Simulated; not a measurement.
Values are calculated unless marked as measured or tabulated.
The neon ion Ne2+, configuration 1s1.5 2s2 2p4 3d0.5 (fractional occupations, a model configuration). Level of theory: non-relativistic Kohn-Sham, PBE, spin-polarised, spherical densities, point nucleus; open shells are filled with parallel spins first (a radial shooting solver on a logarithmic mesh with Libxc functionals).

Radial electron density D(r) = 4 pi r^2 rho(r):

```
   r/bohr * D(r) (the largest magnitude, 8.55, reaches the edge; | marks zero)
  0.01353 |     *
   0.0172 |       *
  0.02204 |            *
  0.02824 |                 *
  0.03618 |                        *
  0.04637 |                                 *
  0.05942 |                                          *
  0.07614 |                                                  *
  0.09758 |                                                      *
    0.125 |                                                    *
    0.159 |                                             *
   0.2037 |                                    *
    0.261 |                               *
   0.3345 |                                 *
   0.4286 |                                         *
   0.5493 |                                                *
   0.7039 |                                             *
    0.902 |                                *
    1.156 |                *
    1.469 |      *
    1.883 | *
    2.413 |*
    3.092 |*
    3.963 |*
    5.078 *
    6.507 *
    8.338 *
    10.69 *
```

D(r) has 2 maxima, at r = 0.103, 0.581 bohr, and minima at 0.276 bohr, inside which lie 1.65 electrons.

Time and hardware: the calculation behind this took 0.09 s of wall time on one thread (processor not recorded).
